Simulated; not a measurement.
Ideal-gas functions of FH₃SeSi, SMILES `F[SiH2][SeH]` at 800 K and 1 bar, from a frequency run at PBE0-D4/def2-TZVP.

Molar mass 129.07 g/mol, point group C1 (symmetry number 1), electronic degeneracy 1, moments of inertia 27.108, 216.226, 233.163 u Å². Harmonic wavenumbers (cm⁻¹, unscaled): 187, 210, 410, 487, 707, 767, 867, 900, 937, 2254, 2269, 2444.

Use S(trans) = R[1.5 ln M + 2.5 ln T − 1.1517]; rotational temperatures θ = 24.2544 K / I; S(rot) = R[ln(√π/σ · √(T³/θAθBθC)) + 1.5]; for each mode x = 1.438777 ν̃/T, S = R[x/(eˣ − 1) − ln(1 − e⁻ˣ)] and H = RT x/(eˣ − 1); 1 cm⁻¹ = 0.0119627 kJ/mol; R = 8.31446 J/(mol·K).

Problem. By hand: the entropy, in J/(mol·K).

Solution. Translation 190.0. Rotation: θ = 0.8947, 0.1122, 0.104 K, giving 119.6. Vibration, mode by mode: 17.41, 16.46, 11.03, 9.68, 6.86, 6.27, 5.42, 5.16, 4.89, 0.74, 0.72, 0.56, in all 85.2. Electronic 0.0. Sum 394.8 J/(mol·K).

Problem. By hand: H − E and G − E in kJ/mol, counted from the electronic energy.

Solution. Zero-point energy ½ × 12439 × 0.0119627 = 74.4; thermal vibration 35.4; translation, rotation and pV give 4 RT = 26.6. H − E = 136.4 kJ/mol, and G − E = 136.4 − 800 × 394.8/1000 = -179.4 kJ/mol.

Vibration gives 22 % of the entropy. The sum counts one conformer and one mirror image; others add a mixing term.

Wall times of runs on this molecule (6 atoms): PBE0-D4/def2-TZVP relaxation, 25 s; PBE0-D4/def2-TZVP vibrational analysis, 82 s. They ran on 2 threads (processor not recorded). The program was a development build.
